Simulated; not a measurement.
Program: an electronic-structure code.

input.yaml

```yaml
crystal:
  lattice:
    - [9.205164, 0.0, 0.0]
    - [0.0, 9.205164, 0.0]
    - [0.0, 0.0, 9.205164]
  atoms:
    - { symbol: Cl, position: [0.04323255, 0.13211938, 0.51498803] }
    - { symbol: Cl, position: [-0.11388239, 0.28705061, 0.46043507] }
    - { symbol: Cl, position: [0.42265144, -0.03562264, 0.47821223] }
    - { symbol: Cl, position: [0.60385433, 0.06330246, 0.42046957] }
    - { symbol: Cl, position: [0.23860926, 0.51909869, 1.04026958] }
    - { symbol: Cl, position: [0.07421706, 0.61730094, 0.94868818] }
    - { symbol: Cl, position: [0.01581412, 0.97834402, 1.1499745] }
    - { symbol: Cl, position: [0.18960188, 0.9780292, 1.02105663] }
    - { symbol: Cl, position: [0.57280101, -0.0694228, 0.81822861] }
    - { symbol: Cl, position: [0.58097907, 0.14997113, 0.82094002] }
    - { symbol: Cl, position: [0.90930924, 0.7513727, 0.45399938] }
    - { symbol: Cl, position: [0.7863459, 0.59577944, 0.36109702] }
    - { symbol: Cl, position: [0.66678888, 0.47110041, -0.00804246] }
    - { symbol: Cl, position: [0.68204599, 0.31646413, 0.15325463] }
    - { symbol: Cl, position: [0.40087083, 0.44162523, 0.66812821] }
    - { symbol: Cl, position: [0.53070562, 0.43476889, 0.49368179] }
basis:
  ecutwfc: 420.0
kpoints:
  mp_grid: { grid: [1, 1, 1] }
hamiltonian:
  xc: pbe
scf:
  occupations: { method: fermi_dirac, width: 0.05 }
  lower_state_search: "off"
  max_iter: 96
md:
  timestep: 2
  n_steps: 25
  ensemble: nvt_langevin
  temperature: 1000.0
  initial_velocities: maxwell_boltzmann
  seed: 513950
  friction: 0.02
  pressure: 10.0
  fix_cell: []
  temperature_schedule: [{ n_steps: 500, end_temperature: 100.0 }]
```

Run as:

```bash
$ dft run input.yaml --threads 1 --pin off --max-ram 3072MiB --backend cpu --events-out ev --progress --plain --runs-dir out
```

Problem. What does the program answer?

Solution. The input was rejected before any iteration.

```
Error: 2 input errors — fix all and re-run
  1. invalid value for `md.pressure`: only applies to ensemble: npt_langevin — drop it or switch ensemble
  2. invalid value for `md.fix_cell`: only applies to ensemble: npt_langevin — drop it or switch ensemble
```

The PBE dynamics run behind this (16 atoms in its input) lasted 0.02 s of wall time on one thread of AMD EPYC 9R45 (Zen 5). The host was shared, so the time is rough. The program was a development build.
